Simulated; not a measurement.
# Molecular dynamics of CH4Al2F2O

Input file:

```yaml
crystal:
  periodic: [false, false, false]
  atoms:
    - { symbol: C, position_ang: [-0.189103, -1.229399, -0.844689] }
    - { symbol: Al, position_ang: [-0.342432, -0.816964, 1.013034] }
    - { symbol: O, position_ang: [-0.002698, 0.757434, 1.483557] }
    - { symbol: Al, position_ang: [0.453671, 1.918646, 0.363091] }
    - { symbol: F, position_ang: [0.806794, 3.426036, 0.859506] }
    - { symbol: F, position_ang: [0.561107, 1.598002, -1.236021] }
    - { symbol: H, position_ang: [-1.129564, -1.589899, -1.272951] }
    - { symbol: H, position_ang: [0.106797, -0.326458, -1.399735] }
    - { symbol: H, position_ang: [0.560482, -2.002123, -1.042095] }
    - { symbol: H, position_ang: [-0.742054, -1.786475, 2.079203] }
basis:
  gaussian: { orbitals: STO-3G }
hamiltonian:
  xc: pbe0
md:
  timestep: 0.5
  n_steps: 600
  ensemble: nvt_langevin
  temperature: 300.0
  initial_velocities: maxwell_boltzmann
  seed: 846077
  friction: 0.05
scf:
  lower_state_search: "off"
```

Command:

```bash
$ dft run input.yaml --threads 1 --pin off --max-ram 2048MiB --backend cpu --events-out ev --progress --plain --runs-dir out
```

It starts from a relaxed structure.

Output, in part (step lines, the closing report, with atoms numbered from 0):

```
md step     0: t =     0.00 fs  T =   270.0 K  F+E_penalty+E_count = -21488.83351167 eV  E_kin = 0.349002 eV  (14 SCF iters)
md step     1: t =     0.50 fs  T =   274.2 K  F+E_penalty+E_count = -21488.82980928 eV  E_kin = 0.354392 eV  (20 SCF iters)
md step     2: t =     1.00 fs  T =   243.7 K  F+E_penalty+E_count = -21488.82078592 eV  E_kin = 0.314998 eV  (20 SCF iters)
md step     3: t =     1.50 fs  T =   234.4 K  F+E_penalty+E_count = -21488.81085749 eV  E_kin = 0.303026 eV  (14 SCF iters)
md step     4: t =     2.00 fs  T =   239.3 K  F+E_penalty+E_count = -21488.80187521 eV  E_kin = 0.309291 eV  (13 SCF iters)
md step     5: t =     2.50 fs  T =   253.9 K  F+E_penalty+E_count = -21488.79439102 eV  E_kin = 0.328148 eV  (20 SCF iters)
md step     6: t =     3.00 fs  T =   239.0 K  F+E_penalty+E_count = -21488.78459833 eV  E_kin = 0.308907 eV  (20 SCF iters)
md step     7: t =     3.50 fs  T =   232.6 K  F+E_penalty+E_count = -21488.77275872 eV  E_kin = 0.300699 eV  (14 SCF iters)
[... lines left out ...]
md step   597: t =   298.50 fs  T =   375.4 K  F+E_penalty+E_count = -21488.52781249 eV  E_kin = 0.485198 eV  (19 SCF iters)
md step   598: t =   299.00 fs  T =   366.7 K  F+E_penalty+E_count = -21488.52621143 eV  E_kin = 0.474058 eV  (19 SCF iters)
md step   599: t =   299.50 fs  T =   356.1 K  F+E_penalty+E_count = -21488.52154517 eV  E_kin = 0.460329 eV  (19 SCF iters)
md step   600: t =   300.00 fs  T =   292.1 K  F+E_penalty+E_count = -21488.50979224 eV  E_kin = 0.377546 eV  (19 SCF iters)
Total energy: -21488.50980909 eV, -789.6881700491 hartree
Atom 0 at    -0.029821    -1.235027    -1.190416 Å, force     1.010985     0.944463     0.575976 eV/Å
Atom 1 at    -0.512893    -0.877777     0.646587 Å, force     0.009452    -0.004226     0.276193 eV/Å
Atom 2 at    -0.123479     0.660795     1.283250 Å, force    -0.078540    -0.530387    -0.753679 eV/Å
Atom 3 at     0.284730     1.982820     0.292197 Å, force    -1.135867    -2.880900     0.619551 eV/Å
Atom 4 at     0.946784     3.248825     0.929071 Å, force     1.216470     2.151813     1.093832 eV/Å
Atom 5 at    -0.220248     2.067199    -1.221440 Å, force    -0.328522    -0.016332    -1.251126 eV/Å
Atom 6 at    -0.682366    -1.938841    -1.716877 Å, force    -0.042046     0.387309    -0.124110 eV/Å
Atom 7 at    -0.050019    -0.214230    -1.616219 Å, force    -0.555365    -0.498154    -0.663082 eV/Å
Atom 8 at     1.019410    -1.539683    -1.379696 Å, force    -0.538317    -0.242607     0.441650 eV/Å
Atom 9 at    -1.277078    -1.919195     1.473275 Å, force     0.441751     0.689020    -0.215204 eV/Å
Dipole moment:     0.078286     0.001467     0.034753 e Å
```

The steps, from the saved trajectory:

```json
{"time (fs)": "0.0", "T (K)": "270", "potential energy less start (eV)": "0.000"}
{"time (fs)": "10.0", "T (K)": "230", "potential energy less start (eV)": "0.235"}
{"time (fs)": "20.0", "T (K)": "202", "potential energy less start (eV)": "0.268"}
{"time (fs)": "30.0", "T (K)": "301", "potential energy less start (eV)": "0.165"}
{"time (fs)": "40.0", "T (K)": "340", "potential energy less start (eV)": "0.293"}
{"time (fs)": "50.0", "T (K)": "263", "potential energy less start (eV)": "0.284"}
{"time (fs)": "60.0", "T (K)": "282", "potential energy less start (eV)": "0.221"}
{"time (fs)": "70.0", "T (K)": "287", "potential energy less start (eV)": "0.215"}
{"time (fs)": "80.0", "T (K)": "201", "potential energy less start (eV)": "0.254"}
{"time (fs)": "90.0", "T (K)": "203", "potential energy less start (eV)": "0.244"}
{"time (fs)": "100.0", "T (K)": "272", "potential energy less start (eV)": "0.251"}
{"time (fs)": "110.0", "T (K)": "224", "potential energy less start (eV)": "0.187"}
{"time (fs)": "120.0", "T (K)": "177", "potential energy less start (eV)": "0.237"}
{"time (fs)": "130.0", "T (K)": "160", "potential energy less start (eV)": "0.206"}
{"time (fs)": "140.0", "T (K)": "208", "potential energy less start (eV)": "0.248"}
{"time (fs)": "150.0", "T (K)": "245", "potential energy less start (eV)": "0.222"}
{"time (fs)": "160.0", "T (K)": "251", "potential energy less start (eV)": "0.241"}
{"time (fs)": "170.0", "T (K)": "260", "potential energy less start (eV)": "0.086"}
{"time (fs)": "180.0", "T (K)": "312", "potential energy less start (eV)": "0.236"}
{"time (fs)": "190.0", "T (K)": "269", "potential energy less start (eV)": "0.299"}
{"time (fs)": "200.0", "T (K)": "374", "potential energy less start (eV)": "0.235"}
{"time (fs)": "210.0", "T (K)": "353", "potential energy less start (eV)": "0.306"}
{"time (fs)": "220.0", "T (K)": "264", "potential energy less start (eV)": "0.289"}
{"time (fs)": "230.0", "T (K)": "310", "potential energy less start (eV)": "0.269"}
{"time (fs)": "240.0", "T (K)": "382", "potential energy less start (eV)": "0.260"}
{"time (fs)": "250.0", "T (K)": "359", "potential energy less start (eV)": "0.414"}
{"time (fs)": "260.0", "T (K)": "377", "potential energy less start (eV)": "0.246"}
{"time (fs)": "270.0", "T (K)": "362", "potential energy less start (eV)": "0.222"}
{"time (fs)": "280.0", "T (K)": "353", "potential energy less start (eV)": "0.333"}
{"time (fs)": "290.0", "T (K)": "369", "potential energy less start (eV)": "0.264"}
{"time (fs)": "300.0", "T (K)": "292", "potential energy less start (eV)": "0.324"}
```

The run went to its last step. A run of 0.3 ps of so small a system gives no equilibrium averages. Limits of this set-up: minimal basis.

The same pairs are bonded in the first frame and the last. Pairs count as bonded within 1.25 times the sum of covalent radii (0.12 Å more for H–H).

Last frame:

```xyz
10
Properties=species:S:1:pos:R:3
C -0.030 -1.235 -1.190
Al -0.513 -0.878 0.647
O -0.123 0.661 1.283
Al 0.285 1.983 0.292
F 0.947 3.249 0.929
F -0.220 2.067 -1.221
H -0.682 -1.939 -1.717
H -0.050 -0.214 -1.616
H 1.019 -1.540 -1.380
H -1.277 -1.919 1.473
```

The run took 19 min on 1 thread of Arm Neoverse V1, on a shared host, peak memory 0.095 GiB.
